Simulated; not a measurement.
Results of a calculation; reference values are marked as such.
The hassium ion Hs+, 107 electrons, occupied as [Rn] 5f12 6d7 7s2 (not the ground configuration). Level of theory: scalar-relativistic Kohn-Sham, PBE, spin-polarised, spherical densities, point nucleus; open shells are filled with parallel spins first (spin-orbit coupling, left out, can overturn this in heavy ions) (a radial shooting solver on a logarithmic mesh with Libxc functionals).

X-ray form factor f0, the Fourier transform of the density (f0(0) = 107):

| sin(theta)/lambda (1/angstrom) | f0 (electrons) |
|---|---|
| 0.05 | 105.702 |
| 0.1 | 102.201 |
| 0.15 | 97.385 |
| 0.2 | 92.113 |
| 0.25 | 86.920 |
| 0.3 | 82.040 |
| 0.4 | 73.379 |
| 0.5 | 66.044 |
| 0.6 | 59.820 |
| 0.8 | 50.003 |
| 1 | 42.771 |
| 1.25 | 36.147 |
| 1.5 | 31.115 |
| 2 | 23.305 |

Timing: the calculation behind this took 0.51 s on one thread (processor not recorded).
